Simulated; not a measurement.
Pu, 94 electrons, occupied as [Rn] 5f6 7s2.

Calculated with a radial shooting solver on a logarithmic mesh with Libxc functionals: Dirac Kohn-Sham, exchange-only LDA, spin-unpolarised, spherical densities, point nucleus; open shells are shared between the two j in proportion to 2j + 1.

Energy parts (eV):
total: -807286.18
kinetic: 1003167.32
electron-nucleus: -2097894.47
Hartree: 300324.63
exchange: -12883.66

Orbitals (lengths in bohr, moments of r in powers of bohr; <r^-3> diverges for s and p1/2):
[
 {"orbital": "1s1/2", "occ.": "2", "eigenvalue (eV)": "-122010.6", "<r^-3>": "-", "<r>": "0.01321", "<r^2>": "0.0002459", "<r^4>": "1.743e-07", "small-component weight": "1.34e-01"},
 {"orbital": "2s1/2", "occ.": "2", "eigenvalue (eV)": "-22971.12", "<r^-3>": "-", "<r>": "0.05465", "<r^2>": "0.003612", "<r^4>": "0.00002340", "small-component weight": "3.18e-02"},
 {"orbital": "2p1/2", "occ.": "2", "eigenvalue (eV)": "-22164.15", "<r^-3>": "-", "<r>": "0.04413", "<r^2>": "0.002478", "<r^4>": "0.00001331", "small-component weight": "3.19e-02"},
 {"orbital": "2p3/2", "occ.": "4", "eigenvalue (eV)": "-17903.61", "<r^-3>": "38190", "<r>": "0.05465", "<r^2>": "0.003641", "<r^4>": "0.00002607", "small-component weight": "2.67e-02"},
 {"orbital": "3s1/2", "occ.": "2", "eigenvalue (eV)": "-5835.485", "<r^-3>": "-", "<r>": "0.1425", "<r^2>": "0.02339", "<r^4>": "0.0008324", "small-component weight": "1.09e-02"},
 {"orbital": "3p1/2", "occ.": "2", "eigenvalue (eV)": "-5469.144", "<r^-3>": "-", "<r>": "0.1337", "<r^2>": "0.02097", "<r^4>": "0.0007035", "small-component weight": "1.09e-02"},
 {"orbital": "3p3/2", "occ.": "4", "eigenvalue (eV)": "-4481.942", "<r^-3>": "9558", "<r>": "0.1526", "<r^2>": "0.02707", "<r^4>": "0.001147", "small-component weight": "9.35e-03"},
 {"orbital": "3d3/2", "occ.": "4", "eigenvalue (eV)": "-3907.230", "<r^-3>": "1706", "<r>": "0.1314", "<r^2>": "0.02025", "<r^4>": "0.0007218", "small-component weight": "9.25e-03"},
 {"orbital": "3d5/2", "occ.": "6", "eigenvalue (eV)": "-3709.380", "<r^-3>": "1296", "<r>": "0.1369", "<r^2>": "0.02187", "<r^4>": "0.0008292", "small-component weight": "8.88e-03"},
 {"orbital": "4s1/2", "occ.": "2", "eigenvalue (eV)": "-1502.142", "<r^-3>": "-", "<r>": "0.3091", "<r^2>": "0.1080", "<r^4>": "0.01673", "small-component weight": "4.00e-03"},
 {"orbital": "4p1/2", "occ.": "2", "eigenvalue (eV)": "-1336.316", "<r^-3>": "-", "<r>": "0.3071", "<r^2>": "0.1075", "<r^4>": "0.01695", "small-component weight": "3.90e-03"},
 {"orbital": "4p3/2", "occ.": "4", "eigenvalue (eV)": "-1075.892", "<r^-3>": "2551", "<r>": "0.3443", "<r^2>": "0.1347", "<r^4>": "0.02641", "small-component weight": "3.30e-03"},
 {"orbital": "4d3/2", "occ.": "4", "eigenvalue (eV)": "-813.4738", "<r^-3>": "429.4", "<r>": "0.3400", "<r^2>": "0.1332", "<r^4>": "0.02733", "small-component weight": "3.10e-03"},
 {"orbital": "4d5/2", "occ.": "6", "eigenvalue (eV)": "-765.9445", "<r^-3>": "317.1", "<r>": "0.3510", "<r^2>": "0.1418", "<r^4>": "0.03085", "small-component weight": "2.96e-03"},
 {"orbital": "4f5/2", "occ.": "6", "eigenvalue (eV)": "-420.3297", "<r^-3>": "79.37", "<r>": "0.3381", "<r^2>": "0.1336", "<r^4>": "0.03165", "small-component weight": "2.62e-03"},
 {"orbital": "4f7/2", "occ.": "8", "eigenvalue (eV)": "-407.7113", "<r^-3>": "74.06", "<r>": "0.3434", "<r^2>": "0.1377", "<r^4>": "0.03355", "small-component weight": "2.56e-03"},
 {"orbital": "5s1/2", "occ.": "2", "eigenvalue (eV)": "-334.6078", "<r^-3>": "-", "<r>": "0.6394", "<r^2>": "0.4573", "<r^4>": "0.2932", "small-component weight": "1.32e-03"},
 {"orbital": "5p1/2", "occ.": "2", "eigenvalue (eV)": "-269.0991", "<r^-3>": "-", "<r>": "0.6635", "<r^2>": "0.4947", "<r^4>": "0.3492", "small-component weight": "1.22e-03"},
 {"orbital": "5p3/2", "occ.": "4", "eigenvalue (eV)": "-205.4464", "<r^-3>": "620.5", "<r>": "0.7437", "<r^2>": "0.6212", "<r^4>": "0.5516", "small-component weight": "1.01e-03"},
 {"orbital": "5d3/2", "occ.": "4", "eigenvalue (eV)": "-109.9344", "<r^-3>": "86.96", "<r>": "0.8283", "<r^2>": "0.7798", "<r^4>": "0.9196", "small-component weight": "8.11e-04"},
 {"orbital": "5d5/2", "occ.": "6", "eigenvalue (eV)": "-100.4921", "<r^-3>": "63.16", "<r>": "0.8567", "<r^2>": "0.8343", "<r^4>": "1.055", "small-component weight": "7.65e-04"},
 {"orbital": "5f5/2", "occ.": "2.57143", "eigenvalue (eV)": "-1.4791", "<r^-3>": "6.757", "<r>": "1.427", "<r^2>": "2.674", "<r^4>": "23.13", "small-component weight": "3.32e-04"},
 {"orbital": "5f7/2", "occ.": "3.42857", "eigenvalue (eV)": "-0.4765", "<r^-3>": "5.977", "<r>": "1.516", "<r^2>": "3.148", "<r^4>": "41.77", "small-component weight": "3.09e-04"},
 {"orbital": "6s1/2", "occ.": "2", "eigenvalue (eV)": "-47.8615", "<r^-3>": "-", "<r>": "1.419", "<r^2>": "2.252", "<r^4>": "7.340", "small-component weight": "3.16e-04"},
 {"orbital": "6p1/2", "occ.": "2", "eigenvalue (eV)": "-29.0156", "<r^-3>": "-", "<r>": "1.594", "<r^2>": "2.866", "<r^4>": "12.41", "small-component weight": "2.49e-04"},
 {"orbital": "6p3/2", "occ.": "4", "eigenvalue (eV)": "-19.0890", "<r^-3>": "90.69", "<r>": "1.862", "<r^2>": "3.926", "<r^4>": "23.81", "small-component weight": "1.82e-04"},
 {"orbital": "7s1/2", "occ.": "2", "eigenvalue (eV)": "-3.2339", "<r^-3>": "-", "<r>": "4.183", "<r^2>": "19.97", "<r^4>": "645.2", "small-component weight": "3.25e-05"}
]

The highest occupied level is 5f7/2 at -0.477 eV. The density falls to 0.001 e/bohr^3 at r = 5.26 bohr. Summed over all electrons, <r^2> = 100.7 bohr^2, which gives a Langevin (diamagnetic) susceptibility term of -79.8 x 10^-6 cm^3/mol. For comparison, the ionisation energy in NIST's Atomic Spectra Database is 6.026 eV (measured). In exact Kohn-Sham theory the highest level is minus the ionisation energy, but local and semilocal functionals leave it too shallow, through self-interaction and a potential that decays too fast; potentials with the right tail come closer.

Beside tabulated values, note that spin-unpolarised runs miss the spin-polarisation part of the exchange energy of open shells.

Timing: the run behind this took 0.26 s of wall time on one thread (processor not recorded).
